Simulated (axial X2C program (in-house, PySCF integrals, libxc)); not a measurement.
# Potential curves of SnAt, 2c

All values were computed with an in-house all-electron X2C program for linear molecules (integrals from PySCF). Two-component (2c) means X2C with spin–orbit coupling and atomic mean-field two-electron Coulomb and Gaunt terms. Basis: At dyall-v2z [10s12p9d5f], Sn dyall-v2z [9s9p7d] (cores contracted in-house); Gaussian nuclei, density fitting, unrestricted open shells. Masses: At 209.987 u, Sn 119.902 u.

State: Ω = 1/2 (⟨Sz⟩ = -0.49, ⟨Lz⟩ = 0.99 at PBE0). Energies in eV from the lowest point of each curve. Fits are polynomials in 1 − R0/R over 0.85 to 1.23 times the lowest point R0.

```
 R (Å)    PBE0
2.4795  0.7604
2.5935  0.3033
2.6790  0.1148
2.7645  0.0219
2.8500  0.0000
2.9497  0.0393
3.0495  0.1271
3.1778  0.2856
3.3345  0.5163
3.5625  0.8718
```

The state is one determinant whose occupation by symmetry is held fixed; it was picked as the lowest of a PBE0 search that is not exhaustive. Density functionals use the spin component along the axis (collinear). The functionals have no current-density term, which raises determinants with orbital currents, atoms included. Other states lie close and PBE0, whose exact exchange favours high spin, may order them wrongly; the determinant shown need not be the ground state. The nearest other 2c determinant of the search, Ω = 3/2, lies 0.42 eV up at the distance of the search.

(1) What are Re and ωe at the PBE0 level?

Results:

(1) At PBE0, 2c: Re = 2.839 Å, ωe ≈ 162 cm⁻¹; Be follows as 0.0274 cm⁻¹.

Cost: the calculation behind this (2 atoms in its input) took 26 s of wall time on one thread of Arm Neoverse N1. The host was shared with other jobs, which can slow a run.
